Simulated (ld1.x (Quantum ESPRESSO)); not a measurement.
What one change does to a pseudopotential (einsteinium (Es), TM)

Es, norm-conserving Troullier–Martins (Kleinman–Bylander form), made with ld1.x (Quantum ESPRESSO) 7.5 (BP86, fully relativistic). Core [Rn], reference 5f10 6d0 7s0 7p0 (charge +3). Waves: 7s (bound, empty): rc 2.25 bohr; 7p (bound, empty): rc 2.75 bohr; 6d (bound, empty): rc 3.00 bohr; 5f (bound): rc 1.20 bohr. Local part: all-electron potential smoothed inside 1.55 bohr (lloc = -1). Core correction: a·sin(br)/r model core inside 0.75 bohr.

Open shells are filled in proportion to 2j + 1 (rel_dist='average').

All-electron outer shells of the reference configuration (BP86, scalar-relativistic, ld1.x):

| shell | level (eV) | outermost node (bohr) | outermost maximum (bohr) |
| --- | --- | --- | --- |
| 6s | -87.28 | 0.67 | 1.15 |
| 6p | -52.37 | 0.77 | 1.41 |
| 5f | -33.95 | 0.38 | 0.84 |
| 7s | -23.97 | 1.48 | 2.70 |
| 6d | -23.42 | 0.92 | 1.95 |
| 7p | -16.68 | 1.86 | 3.46 |

Change: core correction none.

Cutoffs: the cutoffs (Ry, on a coarse ladder) from which the occupation-weighted sum of valence levels, in a spherical-Bessel basis at the reference potential, stays within 10 and 1 mRy of its value at 400 Ry; they do not see the model core or the augmentation charge, which bear on the density cutoff. Errors are all-electron minus pseudo energies relative to the spin-unpolarised reference configuration.

**Question.** Predict the effect on cutoff, ghosts and configuration errors.

**Answer.** The potential gets neither clearly harder nor softer (180 Ry and 230 Ry → 180 Ry and 230 Ry); both files keep a bound ghost (p, s); the number of tests that count goes from 6 to 5; of the 5 tests that both files solve, the error grows in 1 and shrinks in 2 by more than 15 % and 0.3 meV (median size 891.2 → 866.6 meV).

```tsv
quantity	base	changed
cutoff, loose	180 Ry	180 Ry
cutoff, tight	230 Ry	230 Ry
bound ghosts	s, p1/2, p3/2	s, p1/2, p3/2
tests counted (converged, no solver errors)	6 of 7	5 of 7
error for 5f11 6d0 7s2 7p0, meV [ΔE -45.52 eV]	-10909	-10587
error for 5f11 6d0 7s0 7p0, meV [ΔE -26.11 eV]	-668	-472
error for 5f9 6d0 7s0 7p0, meV [ΔE 41.65 eV]	-891	-689
error for 5f11 6d1 7s1 7p0, meV [ΔE -42.14 eV]	-5302	-4539
error for 5f10 6d1 7s1 7p0, meV [ΔE -32.50 eV]	-85	+867
s: phases at 3.23 bohr within 0.05 rad from the reference energy up to (Ry; the scan ends near 5)	-1.7	-1.7
p1/2: phases at 3.23 bohr within 0.05 rad from the reference energy up to (Ry; the scan ends near 5)	-0.3	-0.3
p3/2: phases at 3.23 bohr within 0.05 rad from the reference energy up to (Ry; the scan ends near 5)	-0.9	-0.9
d3/2: phases at 3.23 bohr within 0.05 rad from the reference energy up to (Ry; the scan ends near 5)	0.1	0.1
d5/2: phases at 3.23 bohr within 0.05 rad from the reference energy up to (Ry; the scan ends near 5)	0.2	0.2
f5/2: phases at 3.23 bohr within 0.05 rad from the reference energy up to (Ry; the scan ends near 5)	3.1	3.1
f7/2: phases at 3.23 bohr within 0.05 rad from the reference energy up to (Ry; the scan ends near 5)	3.2	3.2
```

Base: Tests not counted: 5f11 6d0 7s1 7p0 (solver errors, printed error -645 meV). These tests converged, but a pseudo level misses the all-electron one widely, so the file describes the atom poorly there or has found another state: 5f11 6d0 7s2 7p0: 5f by 5.5 eV (a node warning on the way); 5f9 6d0 7s0 7p0: empty 7s by 8.2 eV (a node warning on the way); 5f11 6d1 7s1 7p0: 7s by 2.9 eV; 5f11 6d0 7s1.5 7p0: 5f by 4.0 eV. Changed file: Tests not counted: 5f11 6d0 7s1 7p0 (solver errors, printed error -448 meV); 5f11 6d0 7s1.5 7p0 (solver errors, printed error +4.4 eV). These tests converged, but a pseudo level misses the all-electron one widely, so the file describes the atom poorly there or has found another state: 5f11 6d0 7s2 7p0: 5f by 5.9 eV (a node warning on the way); 5f11 6d1 7s1 7p0: 7s by 2.9 eV. ld1.x printed “convergence not achieved” for 3 of the counted tests; their residual had stalled under 1e-8, short of the target of 1e-14. A true bound ghost makes a file unfit for plane-wave use even where its test errors are small: the radial tests pick states by their node count and pass the ghost by. Where a test does run into it, the solver fails or the error is huge.

Cost: of two timed runs behind this, the shorter took 5.1 s of wall time and the longer 6.3 s, on one thread (processor not recorded).
